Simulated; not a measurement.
The numbers below are computed, except where a source is named.
All-electron atom: Hf0.5+ in [Xe] 4f14 6s2 5d(up 0.75, down 0.75) (fractional occupations, a model configuration).

Level of theory: scalar-relativistic Kohn-Sham, BLYP, spin-polarised, spherical densities, point nucleus (a radial shooting solver on a logarithmic mesh with Libxc functionals).

Energy parts (hartree):
total: -15079.0560
kinetic: 16524.9431
electron-nucleus: -37190.3923
Hartree: 5894.7474
exchange-correlation: -308.3542

Orbitals (lengths in bohr, moments of r in powers of bohr; r(max) is where P^2 peaks):
| orbital | occ. | eigenvalue (hartree) | <r> | <r^4> | <r^2> | r(max) |
|---|---|---|---|---|---|---|
| 1s | 2 | -2399.712 | 0.01898 | 6.616e-07 | 0.0004948 | 0.01190 |
| 2s | 2 | -410.5229 | 0.08036 | 0.0001006 | 0.007639 | 0.06805 |
| 2p | 6 | -360.4707 | 0.07172 | 0.00007813 | 0.006283 | 0.05566 |
| 3s | 2 | -93.64678 | 0.2087 | 0.003730 | 0.04976 | 0.1921 |
| 3p | 6 | -78.69775 | 0.2085 | 0.003987 | 0.05041 | 0.1898 |
| 3d | 10 | -61.01047 | 0.1890 | 0.003093 | 0.04187 | 0.1546 |
| 4s | 2 | -18.97876 | 0.4682 | 0.08908 | 0.2475 | 0.4373 |
| 4p | 6 | -14.07520 | 0.4977 | 0.1188 | 0.2818 | 0.4581 |
| 4d | 10 | -7.74187 | 0.5352 | 0.1799 | 0.3324 | 0.4709 |
| 4f | 14 | -0.76776 | 0.6769 | 0.9661 | 0.5941 | 0.4543 |
| 5s | 2 | -2.61390 | 1.134 | 3.116 | 1.447 | 1.014 |
| 5p | 6 | -1.45593 | 1.340 | 6.546 | 2.042 | 1.158 |
| 5d | 1.5 | -0.23089 | 2.316 | 88.75 | 6.539 | 1.670 |
| 6s | 2 | -0.30064 | 3.269 | 228.8 | 12.11 | 2.798 |

The highest occupied level is 5d at -6.283 eV. Summed over all electrons, <r^2> = 63.88 bohr^2, which gives a Langevin (diamagnetic) susceptibility term of -50.6 x 10^-6 cm^3/mol.

The run behind this needed 0.32 s of wall time on one thread (processor not recorded).
